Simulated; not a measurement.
Relaxation of [CH2]+ (start shape: bent 150). Method: frozen-core CCSD(T)/def2-TZVP, unrestricted as run.

Input:
```yaml
crystal:
  periodic: [false, false, false]
  atoms:
    - { symbol: C, position_ang: [0.0, 0.0, -0.1793] }
    - { symbol: H, position_ang: [1.0035, 0.0, 0.0896] }
    - { symbol: H, position_ang: [-1.0035, 0.0, 0.0896] }
basis:
  gaussian: { orbitals: def2-TZVP }
correlation:
  method: ccsd_t
scf:
  omitted_lower_state_checks: [cluster_reference, increment]
total_charge: 1
magnetization:
  spin_polarized: true
  initial_magnetization: 1
relax:
  f_tol: 0.004
  max_steps: 150
  escape_saddle: false
```

Output:

```
[...]
cycle  11  -3.03307027 eV  change    2.3e-7 eV  update   2.1e-7  0.02 s
perturbative tasks: 0 of 880
perturbative tasks: 44 of 880
perturbative tasks: 88 of 880
perturbative tasks: 132 of 880
perturbative tasks: 176 of 880
perturbative tasks: 220 of 880
perturbative tasks: 264 of 880
perturbative tasks: 308 of 880
perturbative tasks: 352 of 880
perturbative tasks: 396 of 880
perturbative tasks: 440 of 880
perturbative tasks: 484 of 880
perturbative tasks: 528 of 880
perturbative tasks: 572 of 880
perturbative tasks: 616 of 880
perturbative tasks: 660 of 880
perturbative tasks: 704 of 880
perturbative tasks: 748 of 880
perturbative tasks: 792 of 880
perturbative tasks: 836 of 880
perturbative correction -0.05523635 eV, -0.0020298985 hartree
the calculation of the forces begins
relax step   3: F+E_penalty+E_count = -1052.93381345 eV  Δ(F+E_penalty+E_count) = -1.792e-2 eV  max|allowed force component| = 2.155e-1 eV/Å  Δτ_max = 0.0222 Å  (28 SCF iters, accepted)
these checks for a lower state are left out or cut short: starts, cluster_reference, orbital_swaps, neighbouring_geometries, increment
integrals: 0.01 GiB planned
325 factors; integrals over basis functions are off by at most 4.5e-4 eV
mean field: 0.06 GiB planned
mean field -1049.85720862 eV, -38.5815407981 hartree, gradient 3.2e-6 eV, S^2 0.755826; 0 other end points of the search recorded, 0 dependent functions left out
1 core orbitals not correlated
reference -1049.85720862 eV, -38.5815407981 hartree; 3, 2 occupied and 39, 40 virtual orbitals, 325 factors
densities: 0.11 GiB planned
second order -2.46746871 eV of doubles, -0.00000000 eV of singles
coupled cluster: 0.09 GiB planned
cycle   1  -2.87133689 eV  change   -4.0e-1 eV  update   3.9e-2  0.02 s
cycle   2  -3.01827588 eV  change   -1.5e-1 eV  update   1.5e-2  0.01 s
cycle   3  -3.02616556 eV  change   -7.9e-3 eV  update   4.2e-3  0.02 s
cycle   4  -3.02708385 eV  change   -9.2e-4 eV  update   1.3e-3  0.02 s
cycle   5  -3.02709629 eV  change   -1.2e-5 eV  update   3.5e-4  0.02 s
cycle   6  -3.02715342 eV  change   -5.7e-5 eV  update   9.2e-5  0.02 s
cycle   7  -3.02716969 eV  change   -1.6e-5 eV  update   2.4e-5  0.02 s
cycle   8  -3.02716333 eV  change    6.4e-6 eV  update   6.7e-6  0.02 s
cycle   9  -3.02716429 eV  change   -9.6e-7 eV  update   2.2e-6  0.02 s
cycle  10  -3.02716451 eV  change   -2.2e-7 eV  update   7.3e-7  0.02 s
cycle  11  -3.02716433 eV  change    1.9e-7 eV  update   2.8e-7  0.02 s
perturbative tasks: 0 of 880
perturbative tasks: 44 of 880
perturbative tasks: 88 of 880
perturbative tasks: 132 of 880
perturbative tasks: 176 of 880
perturbative tasks: 220 of 880
perturbative tasks: 264 of 880
perturbative tasks: 308 of 880
perturbative tasks: 352 of 880
perturbative tasks: 396 of 880
perturbative tasks: 440 of 880
perturbative tasks: 484 of 880
perturbative tasks: 528 of 880
perturbative tasks: 572 of 880
perturbative tasks: 616 of 880
perturbative tasks: 660 of 880
perturbative tasks: 704 of 880
perturbative tasks: 748 of 880
perturbative tasks: 792 of 880
perturbative tasks: 836 of 880
perturbative correction -0.05510950 eV, -0.0020252368 hartree
the calculation of the forces begins
mean field evaluation 64: about -1049.8572 eV, gradient 3.2e-6 eV
relax step   4: F+E_penalty+E_count = -1052.93948245 eV  Δ(F+E_penalty+E_count) = -5.669e-3 eV  max|allowed force component| = 1.926e-2 eV/Å  Δτ_max = 0.0307 Å  (27 SCF iters, accepted)
these checks for a lower state are left out or cut short: starts, cluster_reference, orbital_swaps, neighbouring_geometries, increment
integrals: 0.01 GiB planned
325 factors; integrals over basis functions are off by at most 4.5e-4 eV
mean field: 0.06 GiB planned
mean field -1049.85700607 eV, -38.5815333543 hartree, gradient 9.9e-7 eV, S^2 0.755877; 0 other end points of the search recorded, 0 dependent functions left out
1 core orbitals not correlated
reference -1049.85700607 eV, -38.5815333543 hartree; 3, 2 occupied and 39, 40 virtual orbitals, 325 factors
densities: 0.11 GiB planned
second order -2.46765508 eV of doubles, -0.00000000 eV of singles
coupled cluster: 0.09 GiB planned
cycle   1  -2.87155907 eV  change   -4.0e-1 eV  update   3.9e-2  0.02 s
cycle   2  -3.01851486 eV  change   -1.5e-1 eV  update   1.5e-2  0.01 s
cycle   3  -3.02640062 eV  change   -7.9e-3 eV  update   4.2e-3  0.02 s
cycle   4  -3.02731733 eV  change   -9.2e-4 eV  update   1.3e-3  0.02 s
cycle   5  -3.02733027 eV  change   -1.3e-5 eV  update   3.5e-4  0.02 s
cycle   6  -3.02738753 eV  change   -5.7e-5 eV  update   9.2e-5  0.02 s
cycle   7  -3.02740378 eV  change   -1.6e-5 eV  update   2.4e-5  0.02 s
cycle   8  -3.02739754 eV  change    6.2e-6 eV  update   6.7e-6  0.02 s
cycle   9  -3.02739843 eV  change   -8.9e-7 eV  update   2.1e-6  0.02 s
cycle  10  -3.02739868 eV  change   -2.5e-7 eV  update   7.2e-7  0.02 s
cycle  11  -3.02739846 eV  change    2.1e-7 eV  update   2.8e-7  0.02 s
perturbative tasks: 0 of 880
perturbative tasks: 44 of 880
perturbative tasks: 88 of 880
perturbative tasks: 132 of 880
perturbative tasks: 176 of 880
perturbative tasks: 220 of 880
perturbative tasks: 264 of 880
perturbative tasks: 308 of 880
perturbative tasks: 352 of 880
perturbative tasks: 396 of 880
perturbative tasks: 440 of 880
perturbative tasks: 484 of 880
perturbative tasks: 528 of 880
perturbative tasks: 572 of 880
perturbative tasks: 616 of 880
perturbative tasks: 660 of 880
perturbative tasks: 704 of 880
perturbative tasks: 748 of 880
perturbative tasks: 792 of 880
perturbative tasks: 836 of 880
perturbative correction -0.05510682 eV, -0.0020251381 hartree
the calculation of the forces begins
relax step   5: F+E_penalty+E_count = -1052.93951135 eV  Δ(F+E_penalty+E_count) = -2.889e-5 eV  max|allowed force component| = 2.209e-4 eV/Å  Δτ_max = 0.0020 Å  (26 SCF iters, accepted)
these checks for a lower state are left out or cut short: cluster_reference, increment
integrals: 0.01 GiB planned
325 factors; integrals over basis functions are off by at most 4.5e-4 eV
mean field: 0.06 GiB planned
mean field evaluation 96: about -1049.8456 eV, gradient 2.9e-1 eV
mean field -1049.85700607 eV, -38.5815333543 hartree, gradient 9.9e-7 eV, S^2 0.755877; 7 other end points of the search recorded, 0 dependent functions left out
1 core orbitals not correlated
reference -1049.85700607 eV, -38.5815333543 hartree; 3, 2 occupied and 39, 40 virtual orbitals, 325 factors
densities: 0.11 GiB planned
second order -2.46765508 eV of doubles, -0.00000000 eV of singles
coupled cluster: 0.09 GiB planned
cycle   1  -2.87155907 eV  change   -4.0e-1 eV  update   3.9e-2  0.02 s
cycle   2  -3.01851486 eV  change   -1.5e-1 eV  update   1.5e-2  0.02 s
cycle   3  -3.02640062 eV  change   -7.9e-3 eV  update   4.2e-3  0.02 s
cycle   4  -3.02731733 eV  change   -9.2e-4 eV  update   1.3e-3  0.02 s
cycle   5  -3.02733027 eV  change   -1.3e-5 eV  update   3.5e-4  0.02 s
cycle   6  -3.02738753 eV  change   -5.7e-5 eV  update   9.2e-5  0.02 s
cycle   7  -3.02740378 eV  change   -1.6e-5 eV  update   2.4e-5  0.02 s
cycle   8  -3.02739754 eV  change    6.2e-6 eV  update   6.7e-6  0.01 s
cycle   9  -3.02739843 eV  change   -8.9e-7 eV  update   2.1e-6  0.01 s
cycle  10  -3.02739868 eV  change   -2.5e-7 eV  update   7.2e-7  0.02 s
cycle  11  -3.02739847 eV  change    2.1e-7 eV  update   2.8e-7  0.02 s
perturbative tasks: 0 of 880
perturbative tasks: 44 of 880
perturbative tasks: 88 of 880
perturbative tasks: 132 of 880
perturbative tasks: 176 of 880
perturbative tasks: 220 of 880
perturbative tasks: 264 of 880
perturbative tasks: 308 of 880
perturbative tasks: 352 of 880
perturbative tasks: 396 of 880
perturbative tasks: 440 of 880
perturbative tasks: 484 of 880
perturbative tasks: 528 of 880
perturbative tasks: 572 of 880
perturbative tasks: 616 of 880
perturbative tasks: 660 of 880
perturbative tasks: 704 of 880
perturbative tasks: 748 of 880
perturbative tasks: 792 of 880
perturbative tasks: 836 of 880
perturbative correction -0.05510682 eV, -0.0020251381 hartree
the calculation of the forces begins
Total energy: -1052.93951135 eV, -38.6948133341 hartree
Atom 0 at     0.000000    -0.000000    -0.247223 Å, force    -0.000000     0.000000     0.000018 eV/Å
Atom 1 at     1.032833     0.000000     0.123562 Å, force    -0.000221    -0.000000    -0.000009 eV/Å
Atom 2 at    -1.032833    -0.000000     0.123562 Å, force     0.000221     0.000000    -0.000009 eV/Å
Dipole moment:    -0.000000    -0.000000     0.109035 e Å
Checks for a lower state left out: cluster_reference, increment
```

Vibrations at the relaxed geometry, end of the output:

```
perturbative tasks: 220 of 880
perturbative tasks: 264 of 880
perturbative tasks: 308 of 880
perturbative tasks: 352 of 880
perturbative tasks: 396 of 880
perturbative tasks: 440 of 880
perturbative tasks: 484 of 880
perturbative tasks: 528 of 880
perturbative tasks: 572 of 880
perturbative tasks: 616 of 880
perturbative tasks: 660 of 880
perturbative tasks: 704 of 880
perturbative tasks: 748 of 880
perturbative tasks: 792 of 880
perturbative tasks: 836 of 880
perturbative correction -0.05508712 eV, -0.0020244142 hartree
the calculation of the forces begins
mean field evaluation 96: about -1049.8574 eV, gradient 6.3e-3 eV
Total energy: -1052.93951042 eV, -38.6948132999 hartree
Atom 0 at     0.000000     0.000000    -0.247223 Å, force     0.000000    -0.000000     0.000020 eV/Å
Atom 1 at     1.032833     0.000000     0.123562 Å, force    -0.000225    -0.000000    -0.000010 eV/Å
Atom 2 at    -1.032833     0.000000     0.123562 Å, force     0.000225    -0.000000    -0.000010 eV/Å
Dipole moment:    -0.000000     0.000000     0.109035 e Å
Vibrations: 963.22 3001.06 3249.10 cm⁻¹, zero-point energy 0.447172 eV
Checks for a lower state left out: cluster_reference, increment
```

Outcome: the intended bonds are there, in a shape that is bent, 141°; minimum. <S²> of the reference = 0.76. Bonds are judged by distance (1.2 times the sum of covalent radii, 1.32 for bridging hydrogen, 1.5 where pieces are held stiffly; atoms across a flat four-ring of two O, N, S or halogen bridges, and doubly bridged s-block atoms, are not joined).
